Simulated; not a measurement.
Isolated molecules relaxed with PBE0-D4/def2-TZVP; ΔE leaves out vibrations. CCSD(T)/CBS is the MP2 limit (def2-TZVPP, def2-QZVPP) plus CCSD(T) − MP2 in def2-TZVPP, frozen cores. Functionals use def2-TZVPP. HSE06 is defined as in plane-wave codes. For Se outer-core shells are correlated without core-valence functions, which leaves a few kJ/mol of doubt a bond. Scalar relativity is left out up to krypton. One conformer a species, not always the lowest.

`[F][Zn][CH2][SeH]` + `FC1C=N1` → `FC1([SeH])C=N1` + `[CH3][Zn][F]`  (formal exchange of groups at the Se–C bond)

```tsv
level	ΔE (kcal/mol)	difference from CCSD(T)/CBS
revPBE-D4	-2.7	-2.2
BLYP-D4	-2.8	-2.3
B97M-V	-2.3	-1.8
HSE06-D4	-1.3	-0.8
PBE	-2.3	-1.8
revPBE	-1.8	-1.3
LC-ωPBE	-1.0	-0.5
HF/def2-TZVPP	2.2	2.7
MP2/def2-TZVPP	-1.2	-0.7
MP2/def2-QZVPP	-1.1	-0.6
CCSD(T)/CBS	-0.5	0
```

What do rigid-rotor, harmonic-oscillator terms from PBE0-D4/def2-TZVP frequencies (298.15 K, 1 bar) make of the CCSD(T)/CBS value? (An estimate is asked.)

The calculation gave: ΔZPE = -1.1 kcal/mol, ΔH = -1.4 kcal/mol, ΔS = -13 J/(mol·K), ΔG = -0.5 kcal/mol.

Largest T1 diagnostic among the species: 0.016.

Leaving LDA and LC-ωPBE aside and taking each functional with its dispersion term where it has one, the values, not all of them listed here, spread over 2.5 kcal/mol, from BLYP-D4 to BHLYP-D4. LDA lies −1.4 kcal/mol from PBE without D4. From PBE to PBE0 (25 % exact exchange), in def2-TZVPP and without D4, ΔE moves by +1.2 kcal/mol.

CCSD(T)/CBS has its own doubt, a few kJ/mol and more with outer-core shells, so smaller differences from it don't rank the levels.

Wall times of runs on species here (6 to 7 atoms): revPBE-D4/def2-TZVPP single point (4 runs), 0.65 to 2.4 s each; LC-wPBE/def2-TZVPP single point (4 runs), 1.1 to 2.9 s each; MP2/def2-QZVPP single point (2 runs), 8.5 to 16 s each; PBE0-D4/def2-TZVP vibrational analysis (4 runs), 15 s to 2.5 min each. They ran on 2 to 4 threads of Arm Neoverse V1 or Intel Xeon 6975P-C (where recorded). Some hosts were shared, and the program was a development build.
